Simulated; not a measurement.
The numbers below are computed, except where a source is named.
Problem. These are the eigenvalues of the occupied orbitals of an atom or ion with whole-number occupations (eV). Level of theory: Dirac Kohn-Sham, PBE, spin-unpolarised, spherical densities, finite nucleus; Fermi nuclear charge, rms radius of each element as measured or else 0.836 A^(1/3) + 0.57 fm (a radial shooting solver on a logarithmic mesh with Libxc functionals).

| orbital | eigenvalue |
|---|---|
| 1s1/2 | -98944.29 |
| 2s1/2 | -18474.81 |
| 2p1/2 | -17809.00 |
| 2p3/2 | -15056.82 |
| 3s1/2 | -4953.745 |
| 3p1/2 | -4649.547 |
| 3p3/2 | -4025.746 |
| 3d3/2 | -3529.028 |
| 3d5/2 | -3398.153 |
| 4s1/2 | -1597.083 |
| 4p1/2 | -1462.132 |
| 4p3/2 | -1303.129 |
| 4d3/2 | -1083.590 |
| 4d5/2 | -1053.547 |
| 4f5/2 | -766.3161 |
| 4f7/2 | -758.7925 |
| 5s1/2 | -703.3318 |
| 5p1/2 | -648.9625 |

Which element is it, and in what charge state? The configuration may be excited. Open shells, if any, fill j = l - 1/2 first.

Solution. Z = 86, radon, charge +23: Rn23+ in [Kr] 4d10 4f14 5s2 5p1. The list shows which subshells hold electrons but not how many an open one holds; the 1s level, -3636.1 hartree, gives Z - s = 85.3 by -(Z - s)^2/2, which with screening and relativity narrows Z to a few neighbours, and the depths of the outer levels then fix element, charge and occupations together.

Run time: the calculation behind this took 0.15 s of wall time on one thread (processor not recorded).
